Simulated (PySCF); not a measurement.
## Spin–spin coupling constants

Geometry:
```csv
atom,x (Å),y (Å),z (Å)
Cu1,-0.002,0.016,0.019
C2,0.005,0.018,1.861
O3,0.010,0.009,2.988
C4,-0.006,-0.012,-1.852
N5,-0.007,-0.031,-3.016
```

Method: PBE/pcJ-1 (pcSseg-1 on Cu)//PBE0-D3(BJ)/def2-SVP, PySCF 2.14.0 with density-fitted response routines; isolated molecule, single conformer, non-relativistic. Couplings are averaged over pairs made equivalent by symmetry, fast rotation or ring inversion, so a value needn't be that of the named pair in this geometry, while other rotamers aren't included; one pair stands for each set, and the list holds those of at least 0.8 Hz over up to four bonds.

Isotopes: ¹³C, ¹⁷O, ¹⁵N. Couplings to quadrupolar nuclei such as 17O and 33S are rarely resolved in practice.

| pair | bonds | J (Hz) |
| --- | --- | --- |
| C2, O3 | 1 | ? |
| C4, N5 | 1 | -5.2 |
| C2, C4 | 2 | 25.9 |
| O3, C4 | 3 | ? |

**Question.** Estimate the withheld couplings, with signs.

**Answer.** 
- ¹J(C2,O3) = 22.3 Hz (bond length 1.127 Å)
- ³J(O3,C4) = -1.5 Hz

Timing: the PBE/pcJ-1 Cu:pcSseg-1 indirect spin-spin coupling run behind this (5 atoms in its input) needed 18 s (wall time) on one thread (processor not recorded).
